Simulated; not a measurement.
TiF4(dme) (C₄H₁₀F₄O₂Ti), 21 atoms. Hardware: 6 threads of Intel Xeon on a shared host.

The 6-31G sets use Cartesian d functions. Correlated methods freeze 15 core orbitals; core or outer-core shells of Ti are correlated, in sets that lack core-valence functions.

Problem. How many basis functions does each of these runs have, and roughly what does it cost? B3LYP-D4/6-31G, charge 0 singlet, energy; PBE0-D4/def2-TZVP, charge 1 doublet, energy, from earlier orbitals; PBE-D4/def2-SVP, charge 0 singlet, energy, from earlier orbitals; MP2/def2-SVP, charge 0 singlet, energy, from earlier orbitals; PBE-D4/def2-TZVP, charge 1 doublet at the geometry of the charge 0 singlet, energy, from earlier orbitals; r2SCAN-D4/def2-TZVP, charge 0 singlet, energy, from earlier orbitals; PBE0-D4/def2-TZVP, charge 0 triplet at the geometry of the charge 0 singlet, energy; HF/6-31G, charge 0 singlet, energy; PBE-QIDH/def2-TZVP, charge 0 singlet, energy and forces, from earlier orbitals; PBE-D4/def2-TZVP, charge 0 singlet, energy, from earlier orbitals; HF/STO-3G, charge 0 singlet, energy; B97M-V/def2-TZVP, charge 0 singlet, energy, from earlier orbitals.

Solution. Other jobs shared the machine, so times can vary by a factor of up to 3. A dash marks memory too small to be measured apart from the calling script's.

```
                                                                                                      run  functions  fitting or Cholesky vectors  wall time  peak host memory (GiB)
                                                                      HF/STO-3G, charge 0 singlet, energy         78                         1139      0.9 s                       –
                                                                       HF/6-31G, charge 0 singlet, energy        139                         1682      2.2 s                       –
                                         PBE-D4/def2-SVP, charge 0 singlet, energy, from earlier orbitals        221                         2470      3.4 s                       –
                                                                 B3LYP-D4/6-31G, charge 0 singlet, energy        139                         1682      3.8 s                       –
                                            MP2/def2-SVP, charge 0 singlet, energy, from earlier orbitals        221                         2218        6 s                       –
                                        PBE-D4/def2-TZVP, charge 0 singlet, energy, from earlier orbitals        415                         2499      7.5 s                       1
                                     r2SCAN-D4/def2-TZVP, charge 0 singlet, energy, from earlier orbitals        415                         2499       11 s                     1.1
PBE-D4/def2-TZVP, charge 1 doublet at the geometry of the charge 0 singlet, energy, from earlier orbitals        415                         2499       12 s                     1.2
                                        B97M-V/def2-TZVP, charge 0 singlet, energy, from earlier orbitals        415                         2499       22 s                     1.3
                                       PBE0-D4/def2-TZVP, charge 1 doublet, energy, from earlier orbitals        415                         2552       30 s                     2.6
                           PBE-QIDH/def2-TZVP, charge 0 singlet, energy and forces, from earlier orbitals        415                         2944       82 s                     2.9
                      PBE0-D4/def2-TZVP, charge 0 triplet at the geometry of the charge 0 singlet, energy        415                         2552    3.1 min                     2.9
```
